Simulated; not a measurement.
Reaction (formal hydrolysis of a B–N bond): `[OH][Zn][NH]B[SiH3]` + H₂O → `OB[SiH3]` + `[NH2][Zn][OH]`

Calculated with an electronic-structure code (gas phase, PBE0-D4/def2-TZVP geometries, no zero-point term in ΔE). CCSD(T)/CBS is the MP2 limit (def2-TZVPP, def2-QZVPP) plus CCSD(T) − MP2 in def2-TZVPP, frozen cores. This one scheme is used for every species. Functionals use def2-TZVPP. Scalar relativity is left out up to krypton. One conformer a species, not always the lowest.

Q: Is it downhill or uphill in electronic energy at CCSD(T)/CBS, and by how much? (Estimate.)

A: The calculation gave: Uphill: ΔE = +24.6 kJ/mol.

Q: What do these levels give: revPBE-D4, r2SCAN-D4, B97M-V, PBE0-D4, r2SCANh-D4, CAM-B3LYP-D4, ωB97M-V, PBE, r2SCANh, CCSD/def2-SVP, SCS-MP2/def2-QZVPP, HF/CBS(def2)? (An estimate is asked.)

A: Computed: revPBE-D4 23.3, r2SCAN-D4 20.8, B97M-V 18.3, PBE0-D4 24.4, r2SCANh-D4 22.0, CAM-B3LYP-D4 14.1, ωB97M-V 20.1, PBE 15.0, r2SCANh 20.1, CCSD/def2-SVP 30.4, SCS-MP2/def2-QZVPP 18.4, HF/CBS(def2) 5.1 kJ/mol.

Largest T1 diagnostic among the species: 0.017.

From BLYP to BHLYP (50 % exact exchange), in def2-TZVPP and without D4, ΔE moves by +8.5 kJ/mol. In def2-TZVPP, CCSD(T) changes the Hartree–Fock value by +18.3 kJ/mol (the triples alone add +3.6 kJ/mol) and MP2 by +17.0 kJ/mol.

Wall-clock times of runs on species here (3 to 11 atoms): CCSD(T)/def2-SVP single point (2 runs), 0.15 to 1.1 s each on 2 threads; PBE0-D4/def2-TZVP vibrational analysis (4 runs), 0.8 s to 5.6 min each on 2 to 4 threads. They ran on Arm Neoverse N1 or Arm Neoverse V1 (where recorded). Some hosts were shared with other jobs. The program was a development build.
